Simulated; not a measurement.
Saddle point of CH$_{6}$FNOSi, closed shell (CH₅NOSi ([NH2][C]([O])[SiH3]) + HF → CH₅NOSi ([NH][C]([OH])[SiH3]) + HF; bonds formed: H1–F7, O5–H6; bonds broken: H1–N2, H6–F7), PBE0-D4/def2-TZVP structure:

H1  (1.786, 1.072, 0.005)
N2  (1.245, 0.008, -0.156)
C3  (-0.026, 0.163, 0.037)
Si4  (-1.327, -1.225, -0.096)
O5  (-0.477, 1.339, 0.348)
H6  (0.369, 1.971, 0.378)
F7  (1.732, 2.258, 0.268)
H8  (1.589, -0.907, -0.398)
H9  (-1.977, -1.375, 1.225)
H10  (-0.606, -2.465, -0.477)
H11  (-2.308, -0.840, -1.135)
(Å)

Energies are electronic, without zero-point energy. Barriers and step energies count from the start structure reached by relaxing down the imaginary mode; all methods use the PBE0-D4 structures, on which another method's saddle can fall below an end. Computed with an electronic-structure code (basis: def2-TZVPP, with def2-QZVPP for the basis limit); correlated methods freeze the cores. B3LYP uses VWN-RPA correlation. Extrapolation: Hartree–Fock as exp(−7.88 √X), correlation as X^−2.97.

| method | barrier (kcal/mol) | step energy (kcal/mol) |
| --- | --- | --- |
| SPW92 | 4.52 | 7.50 |
| PBE-D4 | 10.32 | 9.24 |
| BLYP-D4 | 12.23 | 9.77 |
| r2SCAN-D4 | 11.43 | 9.60 |
| B97M-V | ? | 10.10 |
| PBE0-D4 | ? | 9.52 |
| B3LYP-D4 | 13.57 | 9.96 |
| r2SCAN0-D4 | 13.06 | 9.70 |
| BHLYP-D4 | 16.01 | 10.37 |
| CAM-B3LYP-D4 | 12.91 | 9.73 |
| wB97X-V | 13.70 | 9.78 |
| wB97M-V | 13.76 | 9.24 |
| B2PLYP | 14.02 | 9.88 |
| PBE-QIDH | 13.68 | 9.54 |
| RPA on PBE | 13.63 | 8.65 |
| HF | 22.69 | 12.05 |
| MP2 | ? | 8.99 |
| CCSD | 15.48 | 8.98 |
| CCSD(T) | 14.04 | 8.59 |

Q: Fill in the withheld barriers. (Judge from chemistry; the value comes from the calculation.)

A: By the calculation: B97M-V 15.20; PBE0-D4 12.43; MP2 13.70 kcal/mol. Each is the energy of the saddle less that of the start structure, by the same method.

For comparison, the barrier by CCSD(T) at an estimated basis limit (MP2 extrapolated from triple and quadruple zeta, plus CCSD(T) − MP2 in triple zeta) is 13.90 kcal/mol.

T1 diagnostic: at most 0.016.

Labels in which every atom is bracketed show which atoms are joined, not bond orders.

For scale, one of the runs: CCSD(T)/def2-TZVPP, 250 basis functions, launched by `dft run in.yaml --threads 8 --pin off --events-out ev --progress --plain --max-ram 19148MiB`. Time: 54 s of wall clock on 8 CPU threads of an Intel Xeon Platinum 8259CL; the host was shared. Peak host memory: 5.6 GiB.
